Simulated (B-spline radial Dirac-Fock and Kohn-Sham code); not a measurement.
# How the binding energies of Md⁸⁷⁺ add up

System: Md⁸⁷⁺, [Ne] 3s2 3p2; nuclear rms radius 5.8921 fm (A = 258).

The run's input, task.json:

```json
{"items": [{
  "Z": 101,
  "q": 87,
  "cfg": [[1, 0, 2], [2, 0, 2], [2, 1, 6], [3, 0, 2], [3, 1, 2]],
  "A": 258,
  "rrms": 5.8921,
  "do": ["binding"]
}]}
```

Launch: `python xray_run.py task.json out`

Level of theory: Dirac-Fock (average of configuration) total-energy differences with a finite nucleus, the Breit interaction including its frequency dependence, and self-energy and vacuum-polarisation corrections; an atomic code on a B-spline grid. Electron correlation is not included. Energies are counted from the vacuum level.

All terms are in eV, carry their sign (relaxation lowers the binding energy) and add up to the binding energy; ⟨r⟩ is the mean radius of the orbital in the initial state.

```csv
subshell,−ε (Koopmans),relaxation,Gaunt,retardation,QED,binding energy,⟨r⟩ (bohr)
1s,155704.0,-38.40,-717.23,64.79,-360.35,?,0.012
2s,37216.6,-6.62,-89.63,6.71,-65.36,37061.7,0.048
2p1/2,36365.1,-10.47,-148.95,10.38,-9.28,36206.8,0.038
2p3/2,30057.8,-6.19,-84.97,21.39,-10.08,29977.9,0.050
3s,14906.7,-0.64,-23.77,2.62,-17.53,14867.4,0.120
3p,13475.0,-0.63,-27.32,5.70,-3.52,13449.2,0.127
```

Question: Which binding energy belongs in the row of 1s?

Answer: 154652.8 eV, the sum of the terms in that row (to rounding).

For the deepest level, K (1s), the Breit terms make up -0.422 % of the binding energy, QED -0.233 % and orbital relaxation -0.025 %.

Spin-orbit splittings: 2p 6228.8 eV.

Going to the tabulated ground configuration of the next ion removes an electron from M2,3 (3p), computed at 13449.2 eV. NIST lists 14560 ± 250 eV as the ionisation energy of this species (theoretical), +1110.80 eV from the computed value. Where a p, d or f shell is open in either ion the computed value averages over both j values and all terms, while the table refers to the lowest levels; that difference holds spin-orbit splitting (largest in heavy or highly charged ions), term energies where several electrons share open shells, and correlation, and it can reach 10 % or more.
